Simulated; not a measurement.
C₂HF₃Hf, SMILES `C#[C][Hf]([F])([F])[F]` at its PBE0-D4/def2-TZVP geometry, where that method's forces vanish. Total charge 0; spin multiplicity 1. Hf: def2 effective core potential.

```xyz
7

C    -0.1309   -2.2024   -0.2512
C    -0.0589   -0.9986   -0.1143
Hf    0.0688    1.1553    0.1317
F     0.2417    1.9637   -1.5728
F     1.5801    1.5680    1.1966
F    -1.5066    1.7752    0.9816
H    -0.1942   -3.2612   -0.3716
```

Q: What forces (eV/Å) does PBE-D4/def2-TZVPP give on these atoms? (Best estimate.)

A: The calculation gave: 
```
C1  -0.055 -0.913 -0.104
C2   0.060  1.012  0.115
Hf3 -0.013 -0.216 -0.025
F4   0.032  0.148 -0.323
F5   0.286  0.073  0.201
F6  -0.299  0.113  0.161
H7  -0.013 -0.218 -0.025
```

Wall time of a run on this molecule: PBE0-D4/def2-TZVP vibrational analysis, 1.7 min. It ran on 4 threads of Arm Neoverse V1. Shared host; development build.
